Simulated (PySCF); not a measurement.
F (SMILES [F-]), charge -1, singlet; CCSD/6-31G** in PySCF.

Starting point, a job that works:

PySCF was given this input:
```python
from pyscf import gto, scf, cc

mol = gto.M(
    atom='''
F     0.00000000    0.00000000    0.00000000
''',
    basis='6-31g**',
    charge=-1,
    verbose=4,
)

mf = scf.RHF(mol)
mf.kernel()

mycc = cc.CCSD(mf)
mycc.kernel()
print('E(CCSD) = %.10f' % mycc.e_tot)
```

It converges to -99.52962 Eh.

Edit:
```diff
-mycc = cc.CCSD(mf)
+mycc = cc.CCSD(mf, frozen=2)
 mycc.kernel()
```

What happens when this is run?

frozen counts orbitals, not electrons: F⁻ has one core orbital (1s), so frozen=2 also freezes the valence 2s, while the starting job correlates all electrons. The run ends without an error, but with the wrong result: -99.48713 Eh against -99.52962 Eh for the correct input (26.66 kcal/mol).

Edit:
```diff
 mf = scf.RHF(mol)
+mf.max_cycle = 2
 mf.kernel()
```

What does the program do after this edit?

The correlated step ran on an unconverged SCF. The run doesn't converge: `SCF not converged.`.
